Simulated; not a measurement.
Reactions of CH$_{4}$BFOS (`FBOCS`).

Gas-phase electronic energies from the program, PBE0-D4/def2-TZVP geometries. CCSD(T)/CBS adds triple-zeta CCSD(T) − MP2 to the extrapolated MP2 energy (def2 sets, frozen cores). This one scheme is used for every species. DFT in def2-TZVPP. def2 core potentials past Kr. For In, Se outer-core shells are correlated without core-valence functions, which leaves a few kJ/mol of doubt a bond. Scalar relativity is left out up to krypton. One conformer a species, not always the lowest.

```tsv
reaction	B2PLYP (kcal/mol)	HF/CBS(def2) (kcal/mol)	CCSD(T)/CBS(def2) (kcal/mol)
`FBOCS` + `[SiH3][O][InH2]` → `FB[O][InH2]` + `[SiH3]OCS`	0.6	2.0	0.0
`FBOCS` + `C[SeH]` → `C[Se]BF` + `OCS`	20.3	24.1	18.7
`FBOCS` + `CCS` → `CCSCS` + `OBF`	-8.2	-5.4	-10.1
`FBOCS` + `C#COC` → `C#COCCS` + `OBF`	-13.2	-11.8	-15.2
`FBOCS` + `N=CO` → `O/C=N/BF` + `OCS`	15.3	17.0	16.1
`FBOCS` + `C=O` → `O=CBF` + `OCS`	40.9	41.5	39.8
`FBOCS` + `C=N` → `C=NBF` + `OCS`	15.7	18.2	16.6
```

Largest T1 diagnostic: 0.016, for `FB[O][InH2]`.

Wall-clock times of runs on species here: PBE0-D4/def2-TZVP vibrational analysis (15 runs), 4 s to 5.4 min each. They ran on 2 to 4 threads of various Arm Neoverse and Intel Xeon processors (where recorded). Some shared hosts; development build.
